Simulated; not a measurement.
`FC1=C([SiH3])N1` + H₂ → `[SiH3]C1=CN1` + H–F at 298.15 K and 1 bar (hydrogenolysis of a C–F bond).

Isolated molecules relaxed with PBE0-D4/def2-TZVP; ΔE leaves out vibrations. CBS: MP2 limit from def2 TZ/QZ plus the TZ coupled-cluster correction, frozen cores. This one scheme is used for every species.

```tsv
species	CCSD(T)/CBS energy (Eh)	H − E (kJ/mol)	S (J/(mol·K))
`FC1=C([SiH3])N1`	-521.93755	158.1	331.9
H₂	-1.17544	35.1	130.4
`[SiH3]C1=CN1`	-422.75844	174.8	308.3
H–F	-100.39570	33.5	173.6
```

H − E and S are ideal-gas, rigid-rotor, harmonic terms from PBE0-D4/def2-TZVP, for one conformer and one mirror image of each species. For small species the MP2-based limit differs from directly extrapolated CCSD(T) by up to some mEh (0.8 for H₂); such offsets cancel only in part. 1 Eh = 2625.50 kJ/mol, R = 8.31446 J/(mol·K).

Question: By hand: ΔE, ΔH, ΔS and ΔG.

Answer: ΔE = (-422.75844) + (-100.39570) − (-521.93755) − (-1.17544) = -0.04115 Eh = -108.0 kJ/mol. Δ(H − E) = 174.8 + 33.5 − 158.1 − 35.1 = 15.1, so ΔH = -92.9 kJ/mol. ΔS = 308.3 + 173.6 − 331.9 − 130.4 = 19.6 J/(mol·K). ΔG = -92.9 − 298.15 × (19.6)/1000 = -98.7 kJ/mol.

Question: By hand: the equilibrium constant, and the temperature at which ΔG would vanish if ΔH and ΔS stayed fixed.

Answer: log₁₀ K = −ΔG/(RT ln 10) = 17.3. ΔH and −TΔS have one sign here, so there is no such temperature.

ΔH outweighs TΔS. A doubt of 5 kJ/mol in ΔE shifts log₁₀ K by 0.9 here. Other conformers and mirror images would add mixing entropy, several J/(mol·K) or more a flexible species. These are equilibria of isolated gas molecules and say nothing of rates. Largest T1 diagnostic: 0.014 (customary marks: 0.02 for closed shells, 0.045 for open ones).

Wall times of runs on species here (2 to 9 atoms): PBE0-D4/def2-TZVP relaxation (4 runs), 0.15 to 69 s each; PBE0-D4/def2-TZVP vibrational analysis (4 runs), 0.15 s to 3 min each. They ran on 2 threads of Arm Neoverse V1 (where recorded). Some hosts were shared, so the times are rough. The program was a development build.
